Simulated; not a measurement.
Valence configurations of the uranium ion U2+ (all share [Rn]). All-electron calculation, scalar-relativistic Kohn-Sham, SCAN, spin-unpolarised, spherical densities, finite nucleus; meta-GGA in the generalised Kohn-Sham scheme; Fermi nuclear charge, rms radius 5.8571 fm. Program: a radial shooting solver on a logarithmic mesh with Libxc functionals. Energies are relative to 5f4; eigenvalues in eV.

| valence | E (eV) | e(5f) | e(6d) | e(7p) | e(7s) |
|---|---|---|---|---|---|
| 5f4 | 0.000 | -13.097 | - | - | - |
| 5f3 7s1 | 0.775 | -17.696 | - | - | -15.664 |
| 5f3 6d1 | 1.258 | -16.081 | -13.970 | - | - |
| 5f3 7p1 | 5.759 | -18.908 | - | -11.282 | - |
| 5f2 6d1 7p1 | 9.777 | -22.347 | -17.296 | -11.675 | - |
| 5f2 7p2 | 15.688 | -25.237 | - | -12.970 | - |
| 5f1 6d1 7p2 | 22.961 | -29.008 | -20.582 | -13.356 | - |
| 5f2 6d2 | 4.438 | -19.389 | -15.204 | - | - |
| 5f1.5 6d1 7s0.5 7p1 | 12.994 | -25.041 | -18.534 | -12.203 | -17.759 |

NIST lists [Rn] 5f4 as the ground configuration; this level of theory agrees among the configurations tried. The energies are those of spherical spin-averaged densities, not of single terms. No valid solution was reached for [Rn] 5f2 7s2.

Run times: 10 timed runs behind this (1 unconverged or failed) lasted 0.17 to 2 s of wall time each (median 0.18 s), on one thread (processor not recorded).
